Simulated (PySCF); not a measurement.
Job for PySCF: R-MP2/6-31G* on BH6N (SMILES B.N), a point of a bond scan (R = 1.208 Å).

```python
from pyscf import gto, scf, dft, mp
from pyscf.data.elements import chemcore

mol = gto.M(
    atom='''
    B     0.24110658    0.71646625    0.54143343
    H     1.06053104    0.26654095    1.30683230
    H     0.69017431    1.54276761   -0.21704457
    H    -0.78508878    1.06009332    1.07861883
    N    -0.18885986   -0.56121119   -0.42410721
    H    -0.58238584   -1.31760815    0.12826495
    H     0.61665346   -0.92530833   -0.92480236
    H    -0.88339810   -0.28033829   -1.11028583
    ''',
    basis='6-31g*',
    cart=True,
    charge=0, spin=0, verbose=3, max_memory=1800)
mf = scf.RHF(mol)
mf.conv_tol = 1e-8
mf.max_cycle = 100
mf.kernel()
if not mf.converged:
    mf = mf.newton().run(mf.mo_coeff, mf.mo_occ)
pt = mp.MP2(mf, frozen=chemcore(mol)).run()
```

It printed:

```
converged SCF energy = -82.6112799308298
E(RMP2) = -82.8732245471699  E_corr = -0.261944616340117
E(SCS-RMP2) = -82.8765978898516  E_corr = -0.265317959021764
```

Self-consistency was reached.

Cost: roughly 0.5 core-seconds.
